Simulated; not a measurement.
Reactions of CH9BOSi2, SMILES `BOC([SiH3])[SiH3]`.

Isolated molecules relaxed with PBE0-D4/def2-TZVP; ΔE leaves out vibrations. CCSD(T)/CBS adds triple-zeta CCSD(T) − MP2 to the extrapolated MP2 energy (def2 sets, frozen cores). This one scheme is used for every species. DFT in def2-TZVPP. B3LYP here is the variant with VWN-RPA as its local correlation; programs differ in this. For Ge outer-core shells are correlated without core-valence functions, which leaves a few kJ/mol of doubt a bond. Scalar relativity is left out up to krypton. One conformer a species, not always the lowest.

| reaction | B3LYP-D4 (eV) | r2SCAN-D4 (eV) | CCSD(T)/CBS(def2) (eV) |
| --- | --- | --- | --- |
| `BOC([SiH3])[SiH3]` + `[SiH3]S[SiH2]S` → `[SiH3]S[SiH2]S[SiH3]` + `BOC[SiH3]` | -0.82 | -0.83 | -0.82 |
| `BOC([SiH3])[SiH3]` + `NCBCl` → `[SiH3]NCBCl` + `BOC[SiH3]` | -0.47 | -0.45 | -0.47 |
| `BOC([SiH3])[SiH3]` + `[OH][Al]([OH])[Cl]` → `[OH][Al]([Cl])[O][SiH3]` + `BOC[SiH3]` | -1.21 | -1.18 | -1.20 |
| `BOC([SiH3])[SiH3]` + `[OH][GeH2][F]` → `[F][GeH2][O][SiH3]` + `BOC[SiH3]` | -1.12 | -1.09 | -1.12 |
| `BOC([SiH3])[SiH3]` + `C=NBC` → `C=NB(C)[SiH3]` + `BOC[SiH3]` | -0.03 | -0.07 | -0.02 |
| `BOC([SiH3])[SiH3]` + `COBF` → `FBOC[SiH3]` + `BOC[SiH3]` | 0.08 | 0.08 | 0.09 |
| `BOC([SiH3])[SiH3]` + `BCl` → `[SiH3]C([SiH3])BCl` + `BO` | -1.51 | -1.65 | -1.63 |

Largest T1 diagnostic: 0.015, for `C=NB(C)[SiH3]`.

Wall times of runs on species here (4 to 14 atoms): PBE0-D4/def2-TZVPP single point (17 runs), 0.55 to 8 s each on 2 to 4 threads, plus one NVIDIA H100 GPU for one of the runs; PBE0-D4/def2-TZVP vibrational analysis (11 runs), 3.1 s to 3.8 min each on 2 to 4 threads. They ran on various AMD EPYC, Arm Neoverse and Intel Xeon processors (where recorded). Some hosts and some GPUs were shared, so the times are rough. The program was a development build.
